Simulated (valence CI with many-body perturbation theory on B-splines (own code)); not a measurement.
**Forbidden lines of Ds77+**

Method: relativistic CI+MBPT: five valence electrons over a frozen Dirac-Fock core [Ar] 3d10, a basis of 11 s, 11 p, 10 d, 8 f, 5 g, 2 h functions for each j, with the one-electron correlation potential Σ1 (screened to all orders), the two-electron term Σ2, the three-electron term Σ3, Breit, model QED; selected single and double excitations, second order for the rest, scaled by the run's own slope (own B-spline code, finite nucleus).

No measured spectrum was set against this ion. As an estimate, large intervals hold to a few tenths of a per cent, small ones and those within an open d or f shell to about a per cent. Among the levels kept, up to 2300 cm⁻¹ of a level comes from second order outside the variational space, and about a tenth of that is noise between levels of different J, which matters for small intervals.

Lines 1 to 36 of 36 in falling wavelength, among levels below 17774 × 10³ cm⁻¹, chosen from the decays that carry over 1 % of a level's rate. Wavelengths and rates use the calculated energies. Electric multipoles are in the length gauge, E1 and E2 with the static RPA response of the core. S is in atomic units (e²a₀⁴ for E2 and M2, e²a₀⁶ for E3), for M1 in squared Bohr magnetons. Weak lines are less certain than strong ones. Lines between different terms over intervals too small for the method are left out, as are lines whose strength nearly cancels. The highest levels of a list are the least certain.

Levels are named by their leading jj configuration (3d3/2^4 stands for four electrons in 3d with j = 3/2), which in mixed levels can hold well under half, so a name can repeat and another be missing. Letters in brackets count levels of one name in rising energy.

```csv
λ vac (Å),Upper,Lower,Type,A (s⁻¹),S (a.u.)
79.56,(4s^2 4p1/2 4p3/2 4d5/2) J=9/2,(4s^2 4p1/2 4p3/2 4d3/2) J=7/2,M1,2.16e+07,4.03e+00
15.03,(4s^2 4p1/2 4p3/2 4d5/2) J=7/2 [a],(4s^2 4p1/2^2 4d5/2) J=5/2,M1,2.81e+09,2.83e+00
15.03,(4s^2 4p1/2 4p3/2 4d5/2) J=7/2 [a],(4s^2 4p1/2^2 4d5/2) J=5/2,E2,9.88e+07,5.41e-04
14.85,(4s^2 4p1/2 4p3/2 4d5/2) J=9/2,(4s^2 4p1/2^2 4d5/2) J=5/2,E2,7.18e+08,4.62e-03
14.79,(4s^2 4p3/2^2 4d5/2) J=5/2 [a],(4s^2 4p1/2 4p3/2 4d5/2) J=1/2,E2,3.56e+08,1.35e-03
14.78,(4s^2 4p1/2 4p3/2 4d3/2) J=5/2 [a],(4s^2 4p1/2^2 4d3/2) J=3/2,M1,1.51e+09,1.09e+00
14.77,(4s^2 4p3/2^2 4d5/2) J=7/2,(4s^2 4p1/2 4p3/2 4d5/2) J=5/2 [a],M1,2.28e+09,2.18e+00
14.76,(4s^2 4p3/2^2 4d5/2) J=5/2 [a],(4s^2 4p1/2 4p3/2 4d5/2) J=3/2 [b],M1,1.72e+09,1.23e+00
14.76,(4s^2 4p3/2^2 4d5/2) J=5/2 [a],(4s^2 4p1/2 4p3/2 4d5/2) J=3/2 [b],E2,3.75e+08,1.41e-03
14.74,(4s^2 4p1/2 4p3/2 4d3/2) J=1/2 [a],(4s^2 4p1/2^2 4d3/2) J=3/2,M1,3.07e+09,7.31e-01
14.73,(4s^2 4p1/2 4p3/2^2) J=3/2,(4s^2 4p1/2^2 4p3/2) J=3/2,M1,4.84e+09,2.30e+00
14.73,(4s^2 4p1/2 4p3/2^2) J=3/2,(4s^2 4p1/2^2 4p3/2) J=3/2,E2,3.90e+08,9.66e-04
14.68,(4s^2 4p3/2^3) J=3/2,(4s^2 4p1/2 4p3/2^2) J=1/2,M1,1.19e+09,5.60e-01
14.61,(4s^2 4p1/2 4p3/2 4d3/2) J=7/2,(4s^2 4p1/2^2 4d3/2) J=3/2,E2,8.15e+08,3.88e-03
14.58,(4s^2 4p1/2 4p3/2^2) J=5/2,(4s^2 4p1/2^2 4p3/2) J=3/2,E2,1.49e+09,5.26e-03
14.58,(4s^2 4p1/2 4p3/2^2) J=5/2,(4s^2 4p1/2^2 4p3/2) J=3/2,M1,8.09e+08,5.58e-01
14.49,(4s^2 4p3/2^2 4d5/2) J=7/2,(4s^2 4p1/2 4p3/2 4d5/2) J=7/2 [a],M1,1.54e+09,1.39e+00
14.48,(4s^2 4p3/2^3) J=3/2,(4s^2 4p1/2 4p3/2^2) J=5/2,E2,2.34e+09,5.32e-03
14.48,(4s^2 4p3/2^3) J=3/2,(4s^2 4p1/2 4p3/2^2) J=5/2,M1,1.25e+09,5.61e-01
14.38,(4s^2 4p1/2 4p3/2^2) J=1/2,(4s^2 4p1/2^2 4p3/2) J=3/2,M1,2.54e+09,5.60e-01
14.38,(4s^2 4p1/2 4p3/2^2) J=1/2,(4s^2 4p1/2^2 4p3/2) J=3/2,E2,1.05e+09,1.16e-03
14.36,(4s^2 4p3/2^2 4d5/2) J=5/2 [a],(4s^2 4p1/2 4p3/2 4d5/2) J=5/2 [a],M1,3.47e+08,2.28e-01
14.33,(4s^2 4p3/2^3) J=3/2,(4s^2 4p1/2 4p3/2^2) J=3/2,M1,5.01e+09,2.19e+00
14.30,(4s^2 4p3/2^2 4d5/2) J=5/2 [a],(4s^2 4p1/2 4p3/2 4d5/2) J=3/2 [a],M1,4.10e+08,2.67e-01
14.26,(4s^2 4p3/2^2 4d5/2) J=5/2 [a],(4s^2 4p1/2 4p3/2 4d5/2) J=9/2,E2,1.03e+09,3.24e-03
14.10,(4s^2 4p3/2^2 4d5/2) J=5/2 [a],(4s^2 4p1/2 4p3/2 4d5/2) J=7/2 [a],M1,2.66e+09,1.66e+00
9.279,(4s 4p1/2^2 4p3/2 4d3/2) J=5/2 [a],(4s^2 4p1/2^2 4p3/2) J=3/2,E2,4.12e+09,1.52e-03
9.278,(4s 4p1/2^2 4d3/2 4f5/2) J=9/2,(4s^2 4p1/2^2 4f5/2) J=5/2,E2,7.28e+09,4.47e-03
9.270,(4s 4p1/2^2 4d3/2 4d5/2) J=9/2,(4s^2 4p1/2^2 4d5/2) J=5/2,E2,5.53e+09,3.38e-03
9.260,(4s 4p1/2^2 4d3/2^2) J=3/2,(4s^2 4p1/2^2 4d3/2) J=3/2,E2,3.81e+09,9.26e-04
9.211,(4s 4p1/2^2 4p3/2 4d3/2) J=7/2,(4s^2 4p1/2^2 4p3/2) J=3/2,E2,7.56e+09,3.58e-03
9.198,(4s 4p1/2^2 4d3/2 4f7/2) J=11/2,(4s^2 4p1/2^2 4f7/2) J=7/2,E2,7.11e+09,5.01e-03
9.193,(4s 4p1/2^2 4d3/2^2) J=5/2,(4s^2 4p1/2^2 4d3/2) J=3/2,E2,1.45e+10,5.10e-03
9.105,(4s 4p1/2^2 4d3/2^2) J=1/2,(4s^2 4p1/2^2 4d3/2) J=3/2,E2,1.06e+10,1.18e-03
8.091,(4s 4p1/2^2 4d3/2 4d5/2) J=1/2,(4s^2 4p1/2^2 4d3/2) J=3/2,E2,2.41e+10,1.49e-03
7.591,(4s^2 4p1/2 4p3/2 4f5/2) J=1/2,(4s^2 4p1/2^2 4p3/2) J=3/2,E2,2.66e+10,1.20e-03
```

Run time: the calculation behind this took 5.4 min on one thread of Arm Neoverse V1. The host was shared, so the time is rough.
